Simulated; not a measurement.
All-electron atom: the plutonium ion Pu53+ in [Kr] 4d5.

Calculated with a radial shooting solver on a logarithmic mesh with Libxc functionals: scalar-relativistic Kohn-Sham, LB94 model potential, spin-polarised, spherical densities, finite nucleus; open shells are filled with parallel spins first (spin-orbit coupling, left out, can overturn this in heavy ions); Fermi nuclear charge, rms radius 5.8948 fm.

Energy parts (eV):
kinetic: 897576.15
electron-nucleus: -1781795.38
Hartree: 146831.48
(The LB94 potential has no energy functional, so no total or exchange-correlation energy is given.)

Orbitals (lengths in bohr, moments of r in powers of bohr; r(90%) holds 90 % of the orbital's charge):
\begin{tabular}{lrrrr}
orbital & occ. & eigenvalue (eV) & r(90%) & <1/r> \\ \hline
1s down & 1 & -125353.8 & 0.0245 & 127.6 \\
1s up & 1 & -125353.5 & 0.0245 & 127.6 \\
2s up & 1 & -25932.47 & 0.0866 & 30.11 \\
2s down & 1 & -25930.21 & 0.0866 & 30.11 \\
2p up & 3 & -21891.93 & 0.0849 & 24.88 \\
2p down & 3 & -21890.17 & 0.0849 & 24.88 \\
3s up & 1 & -8619.743 & 0.208 & 11.19 \\
3s down & 1 & -8617.734 & 0.208 & 11.18 \\
3p up & 3 & -7495.826 & 0.217 & 9.741 \\
3p down & 3 & -7494.202 & 0.217 & 9.730 \\
3d up & 5 & -6572.883 & 0.204 & 9.012 \\
3d down & 5 & -6568.463 & 0.204 & 9.005 \\
4s up & 1 & -3952.774 & 0.407 & 5.307 \\
4s down & 1 & -3942.430 & 0.407 & 5.323 \\
4p up & 3 & -3546.846 & 0.432 & 4.750 \\
4p down & 3 & -3535.495 & 0.431 & 4.760 \\
4d up & 5 & -3182.261 & 0.438 & 4.417 \\
4d down & 0 & -3171.783 & 0.437 & 4.431 \\
\end{tabular}

The highest occupied level is 4d up at -3182.3 eV. Spin moment in Bohr magnetons: 5. The spin density at the nucleus is -140.6 e/bohr^3 (1s 18.1, 2s -196.7, 3s 300.2, 4s -262.2). For comparison, the ionisation energy in NIST's Atomic Spectra Database is 3146 eV (theoretical). In exact Kohn-Sham theory the highest level is minus the ionisation energy; the functional's error, spin-orbit coupling or QED terms that a run lacks, the filling of open shells and the uncertainty of a tabulated value can all part the two. Summed over all electrons, <r^2> = 1.748 bohr^2, which gives a Langevin (diamagnetic) susceptibility term of -1.38 x 10^-6 cm^3/mol. The density falls to 0.001 e/bohr^3 at r = 0.84 bohr. The electron density at the nucleus is 8.036e+06 e/bohr^3 (large components only).

Run time: the run behind this took 0.36 s (wall time) on one thread (processor not recorded).
